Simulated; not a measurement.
Ligand-field states of Cr(NMe3)2Cl3 (C6H18Cl3CrN2) at its r2SCAN-D4/def2-SVP geometry (relaxed as a quartet).

```xyz
30

Cr    0.009    0.008    0.004
N     1.487   -1.589   -0.013
C     1.164   -2.515    1.093
C     1.449   -2.318   -1.300
C     2.856   -1.061    0.181
H     1.895   -3.345    1.116
H     0.153   -2.920    0.944
H     1.203   -1.967    2.044
H     0.461   -2.774   -1.437
H     1.637   -1.610   -2.118
H     2.228   -3.104   -1.302
H     3.094   -0.368   -0.636
H     2.912   -0.523    1.135
H     3.575   -1.901    0.180
N    -1.492    1.584    0.019
C    -2.439    1.297    1.117
C    -0.878    2.913    0.243
C    -2.219    1.622   -1.269
H    -3.202    2.096    1.176
H    -1.886    1.251    2.066
H    -2.930    0.332    0.930
H    -0.372    2.926    1.216
H    -0.141    3.108   -0.547
H    -1.667    3.688    0.219
H    -1.503    1.816   -2.078
H    -2.708    0.656   -1.444
H    -2.977    2.427   -1.242
Cl    0.841    0.769    1.979
Cl   -1.610   -1.506   -0.564
Cl    1.059    1.010   -1.710
```

CASSCF(3,5) on the Cr 3d shell in def2-SVP, averaged with equal weights over 10 quartets and 12 doublets, then SC-NEVPT2; no spin–orbit coupling. The space holds no ligand orbitals and no second d shell, so covalent complexes are described poorly.

Q: Estimate the states' energies above the lowest.

A: 
| state | CASSCF (eV) | NEVPT2 (eV) |
| --- | --- | --- |
| quartet 1 | 0.00 | 0.00 |
| quartet 2 | 0.34 | 0.39 |
| quartet 3 | 1.28 | 1.51 |
| quartet 4 | 1.41 | 1.63 |
| quartet 5 | 2.06 | 2.45 |
| quartet 6 | 2.15 | 2.56 |
| quartet 7 | 2.28 | 2.61 |
| quartet 8 | 3.33 | 3.35 |
| quartet 9 | 3.51 | 3.50 |
| quartet 10 | 3.77 | 3.86 |
| doublet 1 | 2.19 | 1.90 |
| doublet 2 | 2.22 | 2.05 |
| doublet 3 | 2.23 | 1.95 |
| doublet 4 | 2.28 | 2.12 |
| doublet 5 | 2.31 | 2.17 |
| doublet 6 | 2.48 | 2.35 |
| doublet 7 | 2.64 | 2.52 |
| doublet 8 | 2.95 | 2.76 |
| doublet 9 | 3.15 | 3.14 |
| doublet 10 | 3.20 | 3.21 |
| doublet 11 | 3.22 | 3.24 |
| doublet 12 | 3.32 | 3.37 |
The lowest NEVPT2 state is a quartet. Hardware: 2 threads of AMD EPYC 7R13 on a shared host and a share (18 GiB) of an NVIDIA H100 80GB HBM3. Wall time 4.5 min, peak host memory 2.5 GiB.
